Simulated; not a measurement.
Nudged elastic band run: AlClH7NSi

The input (input.yaml):

```yaml
crystal:
  periodic: [false, false, false]
  atoms:
    - { symbol: Al, position_ang: [0.014782, -0.307216, 0.226601] }
    - { symbol: Cl, position_ang: [-0.562258, -1.350662, 1.976589] }
    - { symbol: H, position_ang: [1.505537, -0.349284, -0.290035] }
    - { symbol: "N", position_ang: [-1.315972, 0.341423, -0.77029] }
    - { symbol: H, position_ang: [-2.2955, 0.209403, -0.556073] }
    - { symbol: H, position_ang: [-1.200481, 0.659051, -1.72337] }
    - { symbol: Si, position_ang: [-0.513424, 2.702533, 1.051957] }
    - { symbol: H, position_ang: [-1.914039, 2.354733, 1.38256] }
    - { symbol: H, position_ang: [-0.003775, 3.713662, 2.023638] }
    - { symbol: H, position_ang: [-0.330341, 3.207358, -0.329301] }
    - { symbol: H, position_ang: [0.374173, 1.500801, 1.263623] }
basis:
  gaussian: { orbitals: "6-31G*" }
hamiltonian:
  xc: pbe0
  dispersion: d4
neb:
  order_check: false
  images: 5
  f_tol: 0.05
  max_iterations: 60
  final_atoms:
    - { symbol: Al, position_ang: [-0.13673358, 0.6020029, -0.34771081] }
    - { symbol: Cl, position_ang: [0.0512109, -0.5079539, 2.36609124] }
    - { symbol: H, position_ang: [1.2586161, -0.08363186, -0.68598294] }
    - { symbol: "N", position_ang: [-1.6058421, -0.09777883, -1.07324347] }
    - { symbol: H, position_ang: [-1.63732779, -0.97482385, -1.57475214] }
    - { symbol: H, position_ang: [-2.53508716, 0.28760057, -0.97575266] }
    - { symbol: Si, position_ang: [-0.38422334, 2.81290324, 0.69957359] }
    - { symbol: H, position_ang: [-1.78583883, 3.33469386, 0.66775384] }
    - { symbol: H, position_ang: [-0.01694803, 2.77172323, 2.16034195] }
    - { symbol: H, position_ang: [0.48500919, 3.87593439, 0.1095537] }
    - { symbol: H, position_ang: [0.06586665, 0.66113225, 2.9100267] }
  initial_path:
    images:
      - { positions_ang: [[0.014782, -0.307216, 0.226601], [-0.562258, -1.350662, 1.976589], [1.505537, -0.349284, -0.290035], [-1.315972, 0.341423, -0.77029], [-2.2955, 0.209403, -0.556073], [-1.200481, 0.659051, -1.72337], [-0.513424, 2.702533, 1.051957], [-1.914039, 2.354733, 1.38256], [-0.003775, 3.713662, 2.023638], [-0.330341, 3.207358, -0.329301], [0.374173, 1.500801, 1.263623]] }
      - { positions_ang: [[0.01348643, -0.20085759, 0.14487436], [-0.3783373, -0.91403084, 2.17132453], [1.45978656, -0.22066071, -0.45569216], [-1.42523158, 0.23447925, -0.84431194], [-2.29965462, -0.12773039, -0.67605662], [-1.43135107, 0.72203447, -1.68434473], [-0.45566216, 2.62069015, 0.98620443], [-1.84180994, 2.53504134, 1.10271288], [-0.04852811, 3.30639433, 2.11583747], [-0.01387733, 3.2541659, -0.15011209], [0.17988111, 1.4722761, 1.54546287]] }
      - { positions_ang: [[0.01219087, -0.09449918, 0.06314773], [-0.19441661, -0.47739969, 2.36606005], [1.41403613, -0.09203742, -0.62134932], [-1.53449117, 0.1275355, -0.91833388], [-2.30380923, -0.46486378, -0.79604025], [-1.66222114, 0.78501794, -1.64531946], [-0.39790032, 2.53884729, 0.92045185], [-1.76958087, 2.71534968, 0.82286576], [-0.09328121, 2.89912665, 2.20803694], [0.30258633, 3.30097381, 0.02907683], [-0.01441078, 1.4437512, 1.82730274]] }
      - { positions_ang: [[0.0108953, 0.01185923, -0.01857891], [-0.01049591, -0.04076853, 2.56079558], [1.36828569, 0.03658587, -0.78700648], [-1.64375075, 0.02059175, -0.99235582], [-2.30796385, -0.80199717, -0.91602387], [-1.8930912, 0.84800141, -1.60629419], [-0.34013848, 2.45700444, 0.85469928], [-1.69735181, 2.89565801, 0.54301865], [-0.13803432, 2.49185898, 2.3002364], [0.61905, 3.34778171, 0.20826574], [-0.20870267, 1.4152263, 2.10914261]] }
      - { positions_ang: [[-0.03831433, 0.20857379, -0.12828954], [0.01007303, -0.19649699, 2.49589413], [1.33172916, -0.00348671, -0.75333197], [-1.63111454, -0.01886511, -1.01931837], [-2.0844185, -0.85960606, -1.13559996], [-2.10708985, 0.66120113, -1.39611368], [-0.35483343, 2.57563737, 0.80299072], [-1.72684748, 3.0420033, 0.58459704], [-0.09767223, 2.58514706, 2.25360492], [0.57436973, 3.5238326, 0.17536173], [-0.11717956, 1.16386161, 2.37610397]] }
      - { positions_ang: [[-0.08752395, 0.40528835, -0.23800017], [0.03064197, -0.35222545, 2.43099269], [1.29517263, -0.04355928, -0.71965745], [-1.61847832, -0.05832197, -1.04628092], [-1.86087314, -0.91721496, -1.35517605], [-2.32108851, 0.47440085, -1.18593317], [-0.36952839, 2.69427031, 0.75128215], [-1.75634316, 3.18834858, 0.62617544], [-0.05731013, 2.67843514, 2.20697344], [0.52968946, 3.6998835, 0.14245771], [-0.02565646, 0.91249693, 2.64306534]] }
      - { positions_ang: [[-0.13673358, 0.6020029, -0.34771081], [0.0512109, -0.5079539, 2.36609124], [1.2586161, -0.08363186, -0.68598294], [-1.6058421, -0.09777883, -1.07324347], [-1.63732779, -0.97482385, -1.57475214], [-2.53508716, 0.28760057, -0.97575266], [-0.38422334, 2.81290324, 0.69957359], [-1.78583883, 3.33469386, 0.66775384], [-0.01694803, 2.77172323, 2.16034195], [0.48500919, 3.87593439, 0.1095537], [0.06586665, 0.66113225, 2.9100267]] }
```

Run as:

```bash
$ dft run input.yaml --threads 2 --pin off --max-ram 3072MiB --backend cpu --events-out ev --progress --plain --runs-dir out
```

Output, in part (warnings, iteration lines, the closing report on the highest movable image, with atoms numbered from 0):

```
NEB end point (image 0): max|allowed force component| = 2.366e-2 eV/Å (the criterion of neb.relax_end_points is 1.000e-2)
NEB end point (image 6): max|allowed force component| = 2.763e-2 eV/Å (the criterion of neb.relax_end_points is 1.000e-2)
NEB iter   1: max|band force component| = 6.941e0 eV/Å  barrier→ = 4.2536 eV  barrier← = 2.5861 eV  Δτ_max = 0.2000 Å  (176 SCF iters)
NEB iter   2: max|band force component| = 1.632e0 eV/Å  barrier→ = 3.1437 eV  barrier← = 1.4762 eV  Δτ_max = 0.2000 Å  (135 SCF iters)
NEB iter   3: max|band force component| = 1.070e0 eV/Å  barrier→ = 2.7436 eV  barrier← = 1.0762 eV  Δτ_max = 0.2000 Å  (137 SCF iters)
NEB iter   4: max|band force component| = 1.888e0 eV/Å  barrier→ = 2.3953 eV  barrier← = 0.7278 eV  Δτ_max = 0.1014 Å  (137 SCF iters)
NEB iter   5: max|band force component| = 1.305e0 eV/Å  barrier→ = 2.2008 eV  barrier← = 0.5333 eV  Δτ_max = 0.1003 Å  (137 SCF iters)
NEB iter   6: max|band force component| = 4.631e-1 eV/Å  barrier→ = 2.1683 eV  barrier← = 0.5009 eV  CI = image 4  Δτ_max = 0.1978 Å  (139 SCF iters)
NEB iter   7: max|band force component| = 1.244e0 eV/Å  barrier→ = 2.2873 eV  barrier← = 0.6199 eV  CI = image 4  Δτ_max = 0.0998 Å  (137 SCF iters)
NEB iter   8: max|band force component| = 9.756e-1 eV/Å  barrier→ = 2.2847 eV  barrier← = 0.6173 eV  CI = image 4  Δτ_max = 0.0999 Å  (132 SCF iters)
NEB iter   9: max|band force component| = 9.565e-1 eV/Å  barrier→ = 2.2656 eV  barrier← = 0.5982 eV  CI = image 4  Δτ_max = 0.1978 Å  (133 SCF iters)
NEB iter  10: max|band force component| = 8.960e-1 eV/Å  barrier→ = 2.2334 eV  barrier← = 0.5660 eV  CI = image 4  Δτ_max = 0.1970 Å  (130 SCF iters)
NEB iter  11: max|band force component| = 7.951e-1 eV/Å  barrier→ = 2.2224 eV  barrier← = 0.5549 eV  CI = image 4  Δτ_max = 0.1959 Å  (128 SCF iters)
NEB iter  12: max|band force component| = 9.233e-1 eV/Å  barrier→ = 2.2140 eV  barrier← = 0.5465 eV  CI = image 4  Δτ_max = 0.0901 Å  (129 SCF iters)
NEB iter  13: max|band force component| = 6.685e-1 eV/Å  barrier→ = 2.1680 eV  barrier← = 0.5005 eV  CI = image 4  Δτ_max = 0.1989 Å  (135 SCF iters)
NEB iter  14: max|band force component| = 4.598e-1 eV/Å  barrier→ = 2.1110 eV  barrier← = 0.4436 eV  CI = image 4  Δτ_max = 0.1965 Å  (135 SCF iters)
NEB iter  15: max|band force component| = 3.950e-1 eV/Å  barrier→ = 2.0895 eV  barrier← = 0.4221 eV  CI = image 4  Δτ_max = 0.1983 Å  (135 SCF iters)
NEB iter  16: max|band force component| = 4.156e-1 eV/Å  barrier→ = 2.0747 eV  barrier← = 0.4072 eV  CI = image 4  Δτ_max = 0.1002 Å  (132 SCF iters)
NEB iter  17: max|band force component| = 4.129e-1 eV/Å  barrier→ = 2.0712 eV  barrier← = 0.4038 eV  CI = image 4  Δτ_max = 0.0998 Å  (135 SCF iters)
NEB iter  18: max|band force component| = 2.337e-1 eV/Å  barrier→ = 2.0681 eV  barrier← = 0.4006 eV  CI = image 4  Δτ_max = 0.0995 Å  (121 SCF iters)
NEB iter  19: max|band force component| = 1.484e-1 eV/Å  barrier→ = 2.0671 eV  barrier← = 0.3997 eV  CI = image 4  Δτ_max = 0.0996 Å  (130 SCF iters)
NEB iter  20: max|band force component| = 2.027e-1 eV/Å  barrier→ = 2.0665 eV  barrier← = 0.3990 eV  CI = image 4  Δτ_max = 0.0500 Å  (114 SCF iters)
NEB iter  21: max|band force component| = 1.620e-1 eV/Å  barrier→ = 2.0656 eV  barrier← = 0.3982 eV  CI = image 4  Δτ_max = 0.0501 Å  (127 SCF iters)
NEB iter  22: max|band force component| = 1.367e-1 eV/Å  barrier→ = 2.0653 eV  barrier← = 0.3979 eV  CI = image 4  Δτ_max = 0.0501 Å  (120 SCF iters)
NEB iter  23: max|band force component| = 1.683e-1 eV/Å  barrier→ = 2.0652 eV  barrier← = 0.3978 eV  CI = image 4  Δτ_max = 0.0500 Å  (111 SCF iters)
NEB iter  24: max|band force component| = 2.094e-1 eV/Å  barrier→ = 2.0652 eV  barrier← = 0.3978 eV  CI = image 4  Δτ_max = 0.0497 Å  (113 SCF iters)
NEB iter  25: max|band force component| = 2.293e-1 eV/Å  barrier→ = 2.0652 eV  barrier← = 0.3977 eV  CI = image 4  Δτ_max = 0.0498 Å  (108 SCF iters)
NEB iter  26: max|band force component| = 2.165e-1 eV/Å  barrier→ = 2.0651 eV  barrier← = 0.3977 eV  CI = image 4  Δτ_max = 0.1001 Å  (111 SCF iters)
NEB iter  27: max|band force component| = 1.743e-1 eV/Å  barrier→ = 2.0651 eV  barrier← = 0.3976 eV  CI = image 4  Δτ_max = 0.1980 Å  (111 SCF iters)
NEB iter  28: max|band force component| = 1.486e-1 eV/Å  barrier→ = 2.0650 eV  barrier← = 0.3976 eV  CI = image 4  Δτ_max = 0.2000 Å  (110 SCF iters)
NEB iter  29: max|band force component| = 2.421e-1 eV/Å  barrier→ = 2.0650 eV  barrier← = 0.3976 eV  CI = image 4  Δτ_max = 0.1004 Å  (108 SCF iters)
NEB iter  30: max|band force component| = 1.917e-1 eV/Å  barrier→ = 2.0650 eV  barrier← = 0.3976 eV  CI = image 4  Δτ_max = 0.1002 Å  (107 SCF iters)
NEB iter  31: max|band force component| = 1.449e-1 eV/Å  barrier→ = 2.0650 eV  barrier← = 0.3975 eV  CI = image 4  Δτ_max = 0.1004 Å  (105 SCF iters)
NEB iter  32: max|band force component| = 7.864e-2 eV/Å  barrier→ = 2.0650 eV  barrier← = 0.3975 eV  CI = image 4  Δτ_max = 0.1000 Å  (102 SCF iters)
NEB iter  33: max|band force component| = 8.956e-2 eV/Å  barrier→ = 2.0650 eV  barrier← = 0.3975 eV  CI = image 4  Δτ_max = 0.1004 Å  (101 SCF iters)
NEB iter  34: max|band force component| = 1.579e-1 eV/Å  barrier→ = 2.0650 eV  barrier← = 0.3975 eV  CI = image 4  Δτ_max = 0.0500 Å  (99 SCF iters)
NEB iter  35: max|band force component| = 1.794e-1 eV/Å  barrier→ = 2.0650 eV  barrier← = 0.3975 eV  CI = image 4  Δτ_max = 0.0250 Å  (100 SCF iters)
NEB iter  36: max|band force component| = 1.525e-1 eV/Å  barrier→ = 2.0650 eV  barrier← = 0.3975 eV  CI = image 4  Δτ_max = 0.0250 Å  (99 SCF iters)
NEB iter  37: max|band force component| = 8.488e-2 eV/Å  barrier→ = 2.0650 eV  barrier← = 0.3975 eV  CI = image 4  Δτ_max = 0.0500 Å  (94 SCF iters)
NEB iter  38: max|band force component| = 9.350e-2 eV/Å  barrier→ = 2.0650 eV  barrier← = 0.3975 eV  CI = image 4  Δτ_max = 0.0982 Å  (98 SCF iters)
NEB iter  39: max|band force component| = 9.249e-2 eV/Å  barrier→ = 2.0650 eV  barrier← = 0.3975 eV  CI = image 4  Δτ_max = 0.1001 Å  (97 SCF iters)
NEB iter  40: max|band force component| = 1.045e-1 eV/Å  barrier→ = 2.0650 eV  barrier← = 0.3975 eV  CI = image 4  Δτ_max = 0.0499 Å  (96 SCF iters)
NEB iter  41: max|band force component| = 1.070e-1 eV/Å  barrier→ = 2.0650 eV  barrier← = 0.3975 eV  CI = image 4  Δτ_max = 0.0250 Å  (95 SCF iters)
NEB iter  42: max|band force component| = 8.393e-2 eV/Å  barrier→ = 2.0650 eV  barrier← = 0.3975 eV  CI = image 4  Δτ_max = 0.0250 Å  (96 SCF iters)
NEB iter  43: max|band force component| = 8.355e-2 eV/Å  barrier→ = 2.0650 eV  barrier← = 0.3975 eV  CI = image 4  Δτ_max = 0.0250 Å  (97 SCF iters)
NEB iter  44: max|band force component| = 7.898e-2 eV/Å  barrier→ = 2.0650 eV  barrier← = 0.3975 eV  CI = image 4  Δτ_max = 0.0251 Å  (99 SCF iters)
NEB iter  45: max|band force component| = 7.417e-2 eV/Å  barrier→ = 2.0650 eV  barrier← = 0.3975 eV  CI = image 4  Δτ_max = 0.0250 Å  (100 SCF iters)
NEB iter  46: max|band force component| = 8.278e-2 eV/Å  barrier→ = 2.0650 eV  barrier← = 0.3975 eV  CI = image 4  Δτ_max = 0.0250 Å  (98 SCF iters)
NEB iter  47: max|band force component| = 7.522e-2 eV/Å  barrier→ = 2.0650 eV  barrier← = 0.3975 eV  CI = image 4  Δτ_max = 0.0499 Å  (97 SCF iters)
NEB iter  48: max|band force component| = 6.882e-2 eV/Å  barrier→ = 2.0650 eV  barrier← = 0.3975 eV  CI = image 4  Δτ_max = 0.1000 Å  (95 SCF iters)
NEB iter  49: max|band force component| = 7.155e-2 eV/Å  barrier→ = 2.0650 eV  barrier← = 0.3975 eV  CI = image 4  Δτ_max = 0.0996 Å  (90 SCF iters)
NEB iter  50: max|band force component| = 7.264e-2 eV/Å  barrier→ = 2.0650 eV  barrier← = 0.3975 eV  CI = image 4  Δτ_max = 0.0995 Å  (91 SCF iters)
NEB iter  51: max|band force component| = 7.332e-2 eV/Å  barrier→ = 2.0650 eV  barrier← = 0.3975 eV  CI = image 4  Δτ_max = 0.0997 Å  (89 SCF iters)
NEB iter  52: max|band force component| = 7.132e-2 eV/Å  barrier→ = 2.0650 eV  barrier← = 0.3975 eV  CI = image 4  Δτ_max = 0.0995 Å  (89 SCF iters)
NEB iter  53: max|band force component| = 6.426e-2 eV/Å  barrier→ = 2.0650 eV  barrier← = 0.3975 eV  CI = image 4  Δτ_max = 0.1963 Å  (89 SCF iters)
NEB iter  54: max|band force component| = 1.003e-1 eV/Å  barrier→ = 2.0650 eV  barrier← = 0.3975 eV  CI = image 4  Δτ_max = 0.0995 Å  (90 SCF iters)
NEB iter  55: max|band force component| = 7.127e-2 eV/Å  barrier→ = 2.0650 eV  barrier← = 0.3975 eV  CI = image 4  Δτ_max = 0.1006 Å  (88 SCF iters)
NEB iter  56: max|band force component| = 5.545e-2 eV/Å  barrier→ = 2.0650 eV  barrier← = 0.3975 eV  CI = image 4  Δτ_max = 0.1002 Å  (89 SCF iters)
NEB iter  57: max|band force component| = 5.150e-2 eV/Å  barrier→ = 2.0650 eV  barrier← = 0.3975 eV  CI = image 4  Δτ_max = 0.0999 Å  (90 SCF iters)
NEB iter  58: max|band force component| = 5.984e-2 eV/Å  barrier→ = 2.0650 eV  barrier← = 0.3975 eV  CI = image 4  Δτ_max = 0.0500 Å  (91 SCF iters)
NEB iter  59: max|band force component| = 3.512e-2 eV/Å  barrier→ = 2.0650 eV  barrier← = 0.3975 eV  CI = image 4  Δτ_max = 0.0000 Å  (223 SCF iters)
Total energy: -28587.74394122 eV, -1050.5802123712 hartree
Atom 0 at    -0.062803     0.414982    -0.107435 Å, force     0.000009    -0.000497     0.000155 eV/Å
Atom 1 at    -0.008678    -0.620299     2.164626 Å, force     0.000081    -0.000452     0.000110 eV/Å
Atom 2 at     1.396332     0.106218    -0.629926 Å, force    -0.000021     0.000149    -0.000001 eV/Å
Atom 3 at    -1.540746     0.047807    -1.024439 Å, force     0.000003     0.000226     0.000085 eV/Å
Atom 4 at    -2.473857     0.339223    -0.769895 Å, force     0.000002    -0.000040     0.000010 eV/Å
Atom 5 at    -1.574919    -0.631302    -1.772876 Å, force     0.000048     0.000060    -0.000011 eV/Å
Atom 6 at    -0.405880     2.669611     1.054792 Å, force    -0.000095     0.000369    -0.000069 eV/Å
Atom 7 at    -1.855875     3.019300     1.041627 Å, force    -0.000004    -0.000021    -0.000169 eV/Å
Atom 8 at     0.126122     2.999264     2.410985 Å, force     0.000136    -0.000380    -0.000104 eV/Å
Atom 9 at     0.311761     3.546584     0.081280 Å, force    -0.000070     0.000204    -0.000060 eV/Å
Atom 10 at    -0.152755     0.790414     1.807160 Å, force    -0.000090     0.000382     0.000053 eV/Å
Dipole moment:    -0.263407     0.024347    -0.160229 e Å
```

It converged. Neighbouring images differ by up to 1.5 eV, so the band resolves the path poorly. A vibrational analysis at the climbing image gives one clearly imaginary mode, 595i cm⁻¹: a first-order saddle point. The orbitals stay closed-shell, which can raise the energy where a bond breaks towards radicals; this wasn't checked here.

Final band (atoms are numbered from 1 in the order of the input):

| image | path coordinate (Å) | energy (kJ/mol) | Al1–Cl2 (Å) | Si7–H11 (Å) | Al1–Si7 (Å) |
| --- | --- | --- | --- | --- | --- |
| 0 | 0.00 | 0.0 | 2.12 | 1.51 | 3.17 |
| 1 | 0.88 | 2.5 | 2.12 | 1.50 | 3.25 |
| 2 | 1.76 | 11.6 | 2.13 | 1.50 | 3.28 |
| 3 | 2.64 | 57.0 | 2.18 | 1.53 | 2.98 |
| 4 | 3.52 | 199.2 | 2.50 | 2.04 | 2.56 |
| 5 | 8.97 | 168.2 | 3.31 | 4.67 | 2.45 |
| 6 | 14.42 | 160.9 | 2.94 | 3.12 | 2.46 |

Time of the run: 19 min on 2 threads of Arm Neoverse N1 (shared host), peak memory 0.2 GiB.
